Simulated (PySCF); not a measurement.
Identify the unknown among the candidates.

All candidates are C3H7FOSi.

| technique | computed result |
| --- | --- |
| 1H NMR | chemical shifts (computed TMS as zero) by class: 5.87 (1 H), 5.86 (1 H), 5.31 (2 H), 5.10 (2 H), 1.22 (1 H) ppm [GIAO PBE0/pcSseg-1] |
| NMR, other nuclei | isotropic shieldings of nuclei other than C and H, by class: 306 (1 O), 414 (1 F), 367 (1 Si) ppm [GIAO PBE0/pcSseg-1] |
| XPS | Si2p3/2 107.2, C1s 290.6, C1s 290.7, C1s 293.5, O1s 538.2, F1s 692.8, Si1s 1847.1 eV [ΔSCF SCAN, pcX-2 on the ionised atom, pcseg-1 elsewhere, spin-free X2C, 2p3/2 from a spin–orbit splitting computed afterwards within the 2p shell] |
| 13C NMR | chemical shifts (computed TMS as zero) by class: 156.8 (1 C), 133.8 (1 C), 92.1 (1 C) ppm [GIAO PBE0/pcSseg-1] |
| Rotational structure | rotational constants A, B, C: 3.298, 2.573, 1.627 GHz [PBE0-D3(BJ)/def2-SVP] |
| Dipole | 2.97 D [CAM-B3LYP/def2-SVPD] |
| Polarisability | 67.7 au [CAM-B3LYP/def2-SVPD] |
| UV, strongest line | among the 10 lowest singlet transitions: S2 at 6.91 eV (179 nm, f = 0.304) [TDDFT CAM-B3LYP/def2-SVPD] |

Electronic properties: PySCF, gas phase, density fitting. Levels stand in brackets. The structure is a single PBE0-D3(BJ)/def2-SVP conformer in the gas phase; no vibrational or solvent corrections. Each NMR value is the plain mean over a class of atoms that symmetry, rotation or inversion makes alike.

Question: Which candidate is it?
A. `C=C(CF)[SiH2]O`
B. `F[C@@H]1CCO[SiH2]1`
C. `C/C(F)=C\O[SiH3]`
D. `CO[C@@H]1[SiH2][C@@H]1F`
E. `CO[C@@]1(F)C[SiH2]1`

Answer: A. It is `C=C(CF)[SiH2]O`. Numbering: `[CH2:1]=[C:2]([CH2:3][F:4])[SiH2:5][OH:6]`. Its formula, C3H7FOSi, gives 1 degree of unsaturation: 0 rings and 1 π bond in the structure found. 3 carbons fall into 3 classes; from least to most shielded: fully substituted alkene carbon [C2] (156.8 ppm), terminal =CH2 carbon [C1] (133.8 ppm), sp3 C–F carbon [C3] (92.1 ppm). Hydrogen classes from least to most shielded: 1 H on a terminal =CH2 carbon, C1 (5.87 ppm), 1 H on a terminal =CH2 carbon, C1 (5.86 ppm), 2 H on an sp3 C–F carbon, C3 (5.31 ppm), 2 H on an oxygen-bound silicon, Si5 (5.10 ppm, a mean of values up to 0.6 ppm apart in this geometry), 1 H on a silanol oxygen, O6 (1.22 ppm). The other shieldings belong to: 306 ppm, silanol oxygen [O6]; 414 ppm, alkyl fluorine [F4]; 367 ppm, oxygen-bound silicon [Si5]. The core levels belong to: Si2p3/2 107.2 eV, oxygen-bound silicon [Si5]; C1s 290.6 eV, fully substituted alkene carbon [C2]; C1s 290.7 eV, terminal =CH2 carbon [C1]; C1s 293.5 eV, sp3 C–F carbon [C3]; O1s 538.2 eV, silanol oxygen [O6]; F1s 692.8 eV, alkyl fluorine [F4]; Si1s 1847.1 eV, oxygen-bound silicon [Si5]. The hole state at 290.6 eV has ⟨S²⟩ = 0.82 against 0.75, so that value is less sure. The optimised geometry has point group C1 and is an asymmetric top.

The others, at the same levels:
- `C/C(F)=C\O[SiH3]` fails: its computed 13C shifts are 159.5 (1 C), 133.6 (1 C), 13.4 (1 C) ppm, core binding energies are Si2p3/2 107.8, C1s 291.1, C1s 291.8, C1s 292.3, O1s 538.6, F1s 692.8, Si1s 1847.7 eV and 1H shifts are 6.55 (1 H), 4.89 (3 H), 2.01 (3 H) ppm.
- `CO[C@@]1(F)C[SiH2]1` fails: its computed 13C shifts are 109.9 (1 C), 50.3 (1 C), 3.8 (1 C) ppm, core binding energies are Si2p3/2 106.8, C1s 290.3, C1s 292.1, C1s 293.5, O1s 538.8, F1s 692.1, Si1s 1846.5 eV and 1H shifts are 3.42 (3 H), 3.39 (1 H), 3.26 (1 H), 1.05 (1 H), 0.94 (1 H) ppm.
- `CO[C@@H]1[SiH2][C@@H]1F` fails: its computed 13C shifts are 76.6 (1 C), 62.5 (1 C), 56.7 (1 C) ppm, core binding energies are Si2p3/2 106.8, C1s 291.6, C1s 292.0, C1s 292.2, O1s 538.5, F1s 692.3, Si1s 1846.5 eV and 1H shifts are 4.77 (1 H), 3.47 (3 H), 3.26 (1 H), 3.23 (1 H), 2.76 (1 H) ppm.
- `F[C@@H]1CCO[SiH2]1` fails: its computed 13C shifts are 88.7 (1 C), 68.1 (1 C), 39.1 (1 C) ppm, core binding energies are Si2p3/2 107.4, C1s 291.1, C1s 292.3, C1s 292.5, O1s 538.0, F1s 692.2, Si1s 1847.2 eV and 1H shifts are 5.07 (1 H), 4.96 (1 H), 4.87 (1 H), 4.16 (1 H), 4.04 (1 H), 2.24 (1 H), 1.52 (1 H) ppm.

Each candidate is one conformer, not necessarily the lowest. The conformers computed, where there is a choice (atom-mapped SMILES and torsion angles):
- `[CH2:1]=[C:2]([CH2:3][F:4])[SiH2:5][OH:6]`: C1–C2–C3–F4 -146°, C1–C2–Si5–O6 118°, H–O6–Si5–C2 41°
- `[CH3:1]/[C:2]([F:3])=[CH:4]\[O:5][SiH3:6]`: C2–C4–O5–Si6 -155°
- `[CH3:1][O:2][C@@:3]1([F:4])[CH2:5][SiH2:6]1`: C1–O2–C3–F4 -67°
- `[CH3:1][O:2][C@@H:3]1[SiH2:4][C@@H:5]1[F:6]`: C1–O2–C3–Si4 151°

The conformers of `F[C@@H]1CCO[SiH2]1` aren't listed.

Timing: 12 timed runs behind this (inputs of 13 atoms) needed 12 s to 2.5 min of wall time each (median 39 s), on one thread of various Arm Neoverse processors. Of these: PBE0/pcSseg-1 NMR shielding (5 runs), 12 to 25 s each; PBE0-D3(BJ)/def2-SVP geometry optimisation, 32 s; TDDFT CAM-B3LYP/def2-SVPD, 2.5 min. This isn't a like-for-like benchmark. The hosts were shared, so the times are rough.
